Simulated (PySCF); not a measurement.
Several orderings of computed values.

Each SMILES stands for a single optimised conformer of the isolated species, non-relativistic unless stated; the electronic structure was computed with PySCF and density fitting.

Dipoles, sizes and rotational constants follow the conformer. The torsions of the flexible species, by atom-mapped SMILES:
- `[CH3:1][CH2:2][n:3]1[cH:4][n:5][n:6][c:7]1[CH3:8]`: C1–C2–N3–C4 -88°
- `[CH:1]#[C:2][C@@H:3]1[SiH2:4][CH2:5][Si@H:6]1[CH2:7][Cl:8]`: C5–Si6–C7–Cl8 -73°
- `[O:1]=[CH:2][c:3]1[cH:4][cH:5][cH:6][p:7][c:8]1[F:9]`: O1–C2–C3–C4 0°
- `[CH3:1][CH2:2][c:3]1[cH:4][n:5][n:6][n:7]1[CH3:8]`: C1–C2–C3–C4 -90°
- `[O:1]=[CH:2][c:3]1[cH:4][p:5][cH:6][cH:7][c:8]1[F:9]`: O1–C2–C3–C4 0°
- `[F:1][CH:2]([F:3])[C@@H:4]1[CH:5]=[CH:6][C:7](=[S:8])[CH2:9]1`: F1–C2–C4–C5 -63°
- `[CH3:1][CH2:2][c:3]1[n:4][n:5][cH:6][n:7]1[CH3:8]`: C1–C2–C3–N4 96°

The conformers of `FC1(F)[C@@H]2CC(=S)[C@H]1C2` aren't listed.

Question: Rank by smallest rotational constant, highest first (GFN2-xTB).
A. `CCn1cnnc1C`
B. `C#C[C@@H]1[SiH2]C[Si@H]1CCl`
C. `O=CC1=CC=CP=C1F`
D. `C1C[SiH2]1`
E. `[SiH3][C@@H]1C[SiH2]1`

Answer: D (7.206 GHz), E (2.204 GHz), A (1.359 GHz), C (0.802 GHz), B (0.539 GHz).

Question: Rank by HOMO energy, highest first (CAM-B3LYP/def2-SVPD at GFN2-xTB geometries).
A. `O=Cc1cpccc1F`
B. `CC1=PC=CC(Cl)=N1`
C. `[SiH3][C@@H]1C[SiH2]1`
D. `CCc1cnnn1C`
E. `FC(F)[C@@H]1C=CC(=S)C1`

Answer: E (-7.87 eV), C (-8.18 eV), B (-8.32 eV), D (-8.50 eV), A (-8.70 eV).

By how much do the two ends of that ranking differ?

By 0.83 eV, between `FC(F)[C@@H]1C=CC(=S)C1` and `O=Cc1cpccc1F`.

Question: Rank by dipole moment, lowest first (CAM-B3LYP/def2-SVPD at GFN2-xTB geometries).
A. `[SiH3][C@@H]1C[SiH2]1`
B. `O=CC1=C(F)C=CP=C1`
C. `C#C[C@@H]1[SiH2]C[Si@H]1CCl`
D. `Cc1nc(Cl)ccp1`
E. `FC(F)[C@@H]1C=CC(=S)C1`
F. `CCc1cnnn1C`
G. `CCc1nncn1C`

Answer: A (0.88 D), C (1.31 D), D (1.76 D), E (2.04 D), B (3.26 D), F (5.23 D), G (6.19 D).

Question: Rank by lowest singlet excitation, highest first (TDDFT CAM-B3LYP/def2-SVPD at GFN2-xTB geometries).
A. `O=Cc1cpccc1F`
B. `[SiH2]1C[C@H]1[SiH3]`
C. `n1n(c(cn1)CC)C`
D. `FC(F)[C@@H]1C=CC(=S)C1`
E. `Cn1c(CC)nnc1`
F. `Cc1nc(Cl)ccp1`
G. `FC1(F)[C@@H]2CC(=S)[C@H]1C2`

Answer: B (6.25 eV), E (6.01 eV), C (5.85 eV), F (4.15 eV), A (3.71 eV), G (2.58 eV), D (2.31 eV).

Question: Rank by HOMO–LUMO gap, lowest first (CAM-B3LYP/def2-SVPD at GFN2-xTB geometries).
A. `FC1(F)[C@@H]2CC(=S)[C@H]1C2`
B. `CCc1nncn1C`
C. `CCc1cnnn1C`
D. `O=Cc1cpccc1F`
E. `Cc1nc(Cl)ccp1`
F. `C1(C[C@@H](C=C1)C(F)F)=S`
G. `[SiH2]1C[C@H]1[SiH3]`

Answer: F (6.21 eV), A (6.83 eV), D (7.20 eV), E (7.34 eV), G (9.13 eV), B (9.28 eV), C (9.40 eV).

Question: Rank by lowest triplet excitation (Tamm–Dancoff), highest first (TDA CAM-B3LYP/def2-SVPD at GFN2-xTB geometries).
A. `C#C[C@@H]1[SiH2]C[Si@H]1CCl`
B. `O=Cc1cpccc1F`
C. `CCC1=NN=CN1C`
D. `FC(F)[C@@H]1C=CC(=S)C1`
E. `CC1=PC=CC(Cl)=N1`
F. `CCc1cnnn1C`
G. `C1C([C@H]2C[C@@H]1C2(F)F)=S`

Answer: A (5.32 eV), C (5.00 eV), F (4.66 eV), B (3.12 eV), E (3.00 eV), G (2.13 eV), D (1.91 eV).

Give the two extremes of that set in kJ/mol.

`FC(F)[C@@H]1C=CC(=S)C1`: 184 kJ/mol; `C#C[C@@H]1[SiH2]C[Si@H]1CCl`: 513 kJ/mol.

Wall times: TDDFT B3LYP/def2-SVPD (3 runs, 9 to 17 atoms), 4.5 to 89 s each; TDDFT CAM-B3LYP/def2-SVPD (8 runs, 12 to 17 atoms), 49 s to 2.3 min each. They ran on one thread of various AMD EPYC, Arm Neoverse and Intel Xeon processors (where recorded). This isn't a like-for-like benchmark. Some hosts were shared with other jobs.
